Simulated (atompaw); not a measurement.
Plane-wave convergence, PAW (atompaw) potential for californium

```
Element                 : californium (Cf)
Generator               : atompaw 4.2.0.5
Type                    : PAW
Functional              : LDA (PW92)
Relativity              : scalar-relativistic
Frozen core             : [Xe] 4f14 5d10 6s2
Valence charge          : 18
Reference configuration : 5f9 6p6 6d0 7s0 7p0 (charge +3)
Partial waves           : 7s (bound, empty): rc 3.00 bohr; 7s channel at -1.4 Ry: rc 2.80 bohr; 6p (bound): rc 2.05 bohr; 7p (bound, empty): rc 3.00 bohr; 6d (bound, empty): rc 3.00 bohr; 6d channel at -0.3 Ry: rc 3.00 bohr; 5f (bound): rc 1.60 bohr; 5f channel at -2.15 Ry: rc 1.60 bohr
Local potential         : bessel scheme, radius 3.00 bohr
Core correction         : smooth core density matched at 2.65 bohr
Augmentation charge     : besselshape compensation charge, radius 2.75 bohr; PAW radius 3.00 bohr; waves and projectors: custom polynom2 7 10 vanderbiltortho
```

The pseudo-atom Hamiltonian at the reference potential is diagonalised in spherical Bessel functions j_l(qr) that vanish at 20 bohr, with q² up to the cutoff. All-electron valence levels (Ry): 7s -1.7674, 6p -3.8022, 7p -1.2311, 6d -1.7355, 5f -2.4337.

How do the lowest levels (Ry) of each channel move with the cutoff, and are there ghosts?

```
cutoff (Ry)     s #1     s #2     p #1     p #2     d #1     f #1  Σ f·Δε (mRy)
          8  -1.7667  -0.7948  -3.5675  -1.2280  -1.7057  -0.7668       16403.7
         18  -1.7673  -0.7966  -3.8016  -1.2309  -1.7324  -2.1580        2478.4
         35  -1.7673  -0.7968  -3.8022  -1.2310  -1.7352  -2.4062         241.4
         55  -1.7673  -0.7968  -3.8022  -1.2311  -1.7354  -2.4147         164.8
         90  -1.7673  -0.7968  -3.8022  -1.2311  -1.7355  -2.4194         122.0
        140  -1.7673  -0.7968  -3.8022  -1.2311  -1.7355  -2.4218         100.5
        230  -1.7673  -0.7968  -3.8022  -1.2311  -1.7355  -2.4305          22.1
        400  -1.7673  -0.7968  -3.8022  -1.2311  -1.7355  -2.4330           0.0
```

Result: no extra level below or beside the all-electron valence levels (s, p, d, f tested); 10 mRy is reached at 300 Ry and 1 mRy at over 300 Ry.

Timing: the atompaw run behind this took 7.8 s (wall time) on one thread (processor not recorded).
